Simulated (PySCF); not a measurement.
C₅H₈F₃PS.
Structure used (PBE0-D3(BJ)/def2-SVP), in Å, numbered top down from 1:
```xyz
18
C5H8F3PS angstrom
C      2.864   -0.850   -0.052
S      1.220   -0.475    0.589
C      0.519    0.352   -0.859
P     -1.203    1.012   -0.637
C     -1.004    2.055    0.871
C     -2.008   -0.435    0.170
F     -2.695   -0.202    1.297
C     -2.024   -1.675   -0.322
F     -2.622   -2.698    0.225
F     -1.397   -2.001   -1.429
H      3.407   -1.373    0.747
H      2.809   -1.511   -0.931
H      3.417    0.066   -0.313
H      1.137    1.219   -1.150
H      0.496   -0.339   -1.718
H     -0.433    1.557    1.668
H     -0.488    2.979    0.574
H     -2.002    2.324    1.246
```

All values: PBE0/pcSseg-1 (PySCF, non-relativistic), on one gas-phase PBE0-D3(BJ)/def2-SVP geometry that isn't relaxed in the solvent. The solvent is an IEF-PCM continuum (van der Waals radii × 1.2). The model holds no explicit solvent molecules, cavitation or dispersion.

Gas phase at PBE0/pcSseg-1: HOMO -6.46 eV, LUMO -0.01 eV, dipole 2.81 D.

Q: What does the continuum do to the energy, the frontier levels and the dipole at PBE0/pcSseg-1 in cyclohexane and dimethylsulfoxide?

A: 
| solvent | ε | E(solvent) − E(gas) (kcal/mol) | polarisation term (kcal/mol) | distortion of the solute (kcal/mol) | HOMO (eV) | LUMO (eV) | dipole (D) |
| --- | --- | --- | --- | --- | --- | --- | --- |
| cyclohexane | 2.017 | -1.91 | -2.01 | 0.10 | -6.44 | 0.03 | 3.14 |
| dimethylsulfoxide | 46.83 | -5.01 | -5.78 | 0.77 | -6.46 | 0.03 | 3.72 |

Polarisation term: ½ Σ q·V over the induced surface charges. Distortion: the rise of the solute's own energy as its density leaves the gas-phase optimum. From cyclohexane to dimethylsulfoxide the lowering changes by a factor 2.62, Onsager's factor (ε − 1)/(2ε + 1) by 2.40 and ε itself by 23.2.

Q: Which radius a makes the point-dipole formula ΔE = −[(ε − 1)/(2ε + 1)]·μ²/a³ give the value in dimethylsulfoxide, with the gas-phase dipole?

A: μ = 1.106 au and |ΔE| = 0.00798 Eh give a = 2.22 Å; the farthest nucleus lies 3.77 Å from the centroid of the nuclei, so such a sphere wouldn't even hold the nuclei. The formula assumes a rigid point dipole at the centre of a sphere.

Q: Give the dipole vector in the frame of the coordinates (D, pointing from negative to positive charge), gas and dimethylsulfoxide.

A: Gas (2.41, 1.13, -0.90), solvent (3.10, 1.55, -1.37). Its length changes by +33 % and its direction by 3°.

Q: Which Hirshfeld charges (PBE0/pcSseg-1) respond most in cyclohexane (means over atoms taken as equivalent)?

A: 
| atoms | environment | gas (e) | solvent (e) | change |
| --- | --- | --- | --- | --- |
| S2 | sulfide sulfur | -0.005 | -0.014 | -0.009 |
| P4 | phosphine phosphorus | +0.148 | +0.143 | -0.005 |
| H14/H15 | methylene hydrogen | +0.038 | +0.041 | +0.003 |
| F7 | vinyl fluorine | -0.073 | -0.075 | -0.002 |
| F9 | vinyl fluorine | -0.058 | -0.061 | -0.003 |
| H11/H12/H13 | methyl hydrogen | +0.047 | +0.049 | +0.002 |
| C3 | sp3 carbon bound to sulfur | -0.129 | -0.128 | +0.001 |
| H16/H17/H18 | methyl hydrogen | +0.042 | +0.043 | +0.001 |
| C1 | S-methyl carbon | -0.120 | -0.118 | +0.002 |
| C8 | =CF2 carbon | +0.137 | +0.137 | 0.000 |
| C5 | sp3 carbon bound to phosphorus | -0.167 | -0.167 | 0.000 |
| C6 | vinylic C–F carbon | -0.027 | -0.028 | -0.001 |

Q: How do the nuclear quadrupole coupling constants eQVzz/h respond in cyclohexane?

A: 
```
  nucleus  Q (barn)  gas (MHz)  solvent (MHz)  η gas  η solvent
33S at S2  -0.06781      50.99          50.29   0.61       0.62
```

The run took 77 s of wall time on an Arm Neoverse N1 with one thread, on a shared host, and the process peaked at 1.2 GiB of memory. This is the whole shielding run at PBE0/pcSseg-1 in dimethylsulfoxide, SCF included.
